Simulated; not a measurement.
`CB(S)CCl` + `C=S` → `CB(C=S)CCl` + H₂S  (formal exchange of groups at a B–S bond)

Gas-phase electronic energies from the program, PBE0-D4/def2-TZVP geometries. CBS: MP2 limit from def2 TZ/QZ plus the TZ coupled-cluster correction, frozen cores. This one scheme is used for every species. DFT in def2-TZVPP. B3LYP here is the variant with VWN-RPA as its local correlation; programs differ in this. Each species was taken in one conformer, which may not be the lowest.

```json
{"level": "r2SCAN-D4", "ΔE (kcal/mol)": "16.4"}
{"level": "B3LYP-D4", "ΔE (kcal/mol)": "16.2"}
{"level": "B2PLYP", "ΔE (kcal/mol)": "17.1"}
{"level": "B3LYP", "ΔE (kcal/mol)": "17.0"}
```

(1) What does CCSD(T)/CBS give? (Best estimate.)

Largest T1 diagnostic among the species: 0.016.

Results:

(1) The program gave: +17.2 kcal/mol. The listed levels differ from it by -0.8, -1.0, -0.1, -0.2 kcal/mol.

The D4 term adds −0.8 kcal/mol with B3LYP and −0.6 kcal/mol with PBE0; it sums over pairs of atoms, weighted by their polarisabilities, and B3LYP, whose exchange is more repulsive, gets the larger term.

CCSD(T)/CBS has its own doubt, a few kJ/mol and more with outer-core shells, so smaller differences from it don't rank the levels.

Wall-clock times of runs on species here (3 to 12 atoms): PBE0-D4/def2-TZVPP single point (4 runs), 0.25 to 10 s each; CCSD(T)/def2-TZVPP single point (4 runs), 0.3 s to 6.1 min each. They ran on 2 to 4 threads of various AMD EPYC and Arm Neoverse processors (where recorded). Some hosts were shared with other jobs. The program was a development build.
